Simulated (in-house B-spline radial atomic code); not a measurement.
Whole-atom quantities along the 85-electron series, configuration [Xe] 4f14 5d10 5f5 6s2. Breit and QED terms are first order and not part of the total energy; the density at the nucleus is averaged over the nuclear charge. Computed with a radial B-spline atomic code at the basis-set limit: Dirac-Hartree-Fock, average of the configuration, finite nuclei.

For ions that NIST doesn't list, the configuration is carried over from the isoelectronic series.

```json
{"ion": "Mt24+", "Z": "109", "E/Z² (Eh)": "-3.6791", "Σ<r²> (bohr²)": "13.28", "n(0)/Z³ (bohr⁻³)": "17.267", "Lamb diamagnetic shielding (ppm)": "19144.7", "repulsion over attraction": "0.1123", "Breit energy (eV)": "1882.35", "vacuum polarisation (eV)": "-646.95", "Dirac less non-relativistic energy (Eh)": "-5543.63"}
{"ion": "Ds25+", "Z": "110", "E/Z² (Eh)": "-3.7024", "Σ<r²> (bohr²)": "12.778", "n(0)/Z³ (bohr⁻³)": "18.268", "Lamb diamagnetic shielding (ppm)": "19520.6", "repulsion over attraction": "0.11087", "Breit energy (eV)": "1951.37", "vacuum polarisation (eV)": "-691", "Dirac less non-relativistic energy (Eh)": "-5813.69"}
{"ion": "Rg26+", "Z": "111", "E/Z² (Eh)": "-3.7261", "Σ<r²> (bohr²)": "12.305", "n(0)/Z³ (bohr⁻³)": "19.431", "Lamb diamagnetic shielding (ppm)": "19908.6", "repulsion over attraction": "0.10941", "Breit energy (eV)": "2022.87", "vacuum polarisation (eV)": "-738.86", "Dirac less non-relativistic energy (Eh)": "-6096.96"}
{"ion": "Cn27+", "Z": "112", "E/Z² (Eh)": "-3.7501", "Σ<r²> (bohr²)": "11.858", "n(0)/Z³ (bohr⁻³)": "20.623", "Lamb diamagnetic shielding (ppm)": "20307", "repulsion over attraction": "0.10795", "Breit energy (eV)": "2096.8", "vacuum polarisation (eV)": "-789.99", "Dirac less non-relativistic energy (Eh)": "-6392.73"}
{"ion": "Fl29+", "Z": "114", "E/Z² (Eh)": "-3.799", "Σ<r²> (bohr²)": "11.037", "n(0)/Z³ (bohr⁻³)": "23.3", "Lamb diamagnetic shielding (ppm)": "21141", "repulsion over attraction": "0.10502", "Breit energy (eV)": "2252.6", "vacuum polarisation (eV)": "-904.32", "Dirac less non-relativistic energy (Eh)": "-7026.06"}
{"ion": "Mc30+", "Z": "115", "E/Z² (Eh)": "?", "Σ<r²> (bohr²)": "?", "n(0)/Z³ (bohr⁻³)": "?", "Lamb diamagnetic shielding (ppm)": "?", "repulsion over attraction": "?", "Breit energy (eV)": "?", "vacuum polarisation (eV)": "?", "Dirac less non-relativistic energy (Eh)": "?"}
{"ion": "Lv31+", "Z": "116", "E/Z² (Eh)": "-3.8496", "Σ<r²> (bohr²)": "10.299", "n(0)/Z³ (bohr⁻³)": "26.451", "Lamb diamagnetic shielding (ppm)": "22030.5", "repulsion over attraction": "0.10205", "Breit energy (eV)": "2419.93", "vacuum polarisation (eV)": "-1037.41", "Dirac less non-relativistic energy (Eh)": "-7720.27"}
{"ion": "Ts32+", "Z": "117", "E/Z² (Eh)": "?", "Σ<r²> (bohr²)": "?", "n(0)/Z³ (bohr⁻³)": "?", "Lamb diamagnetic shielding (ppm)": "?", "repulsion over attraction": "?", "Breit energy (eV)": "?", "vacuum polarisation (eV)": "?", "Dirac less non-relativistic energy (Eh)": "?"}
{"ion": "Og33+", "Z": "118", "E/Z² (Eh)": "-3.9021", "Σ<r²> (bohr²)": "9.632", "n(0)/Z³ (bohr⁻³)": "30.149", "Lamb diamagnetic shielding (ppm)": "22982.8", "repulsion over attraction": "0.099038", "Breit energy (eV)": "2600", "vacuum polarisation (eV)": "-1192.67", "Dirac less non-relativistic energy (Eh)": "-8481.8"}
```

(1) Fill in the row of Mc30+.

(2) Fill in the row of Ts32+.

(3) With what power of Z does the column «vacuum polarisation (eV)» change over this range?

Answers

(1) E/Z² (Eh): -3.8241; Σ<r²> (bohr²): 10.658; n(0)/Z³ (bohr⁻³): 24.855; Lamb diamagnetic shielding (ppm): 21579.2; repulsion over attraction: 0.10353; Breit energy (eV): 2334.81; vacuum polarisation (eV): -968.63; Dirac less non-relativistic energy (Eh): -7365.62.

(2) E/Z² (Eh): -3.8756; Σ<r²> (bohr²): 9.957; n(0)/Z³ (bohr⁻³): 28.229; Lamb diamagnetic shielding (ppm): 22498.3; repulsion over attraction: 0.10055; Breit energy (eV): 2508.29; vacuum polarisation (eV): -1112.05; Dirac less non-relativistic energy (Eh): -8092.21.

(3) A fit of the logarithm of its size against log Z from Z = 109 to 118 has slope 7.70.

Time and hardware: 18 timed runs behind this took 0.07 to 2.9 s of wall time each (median 0.51 s), on one thread (processor not recorded).
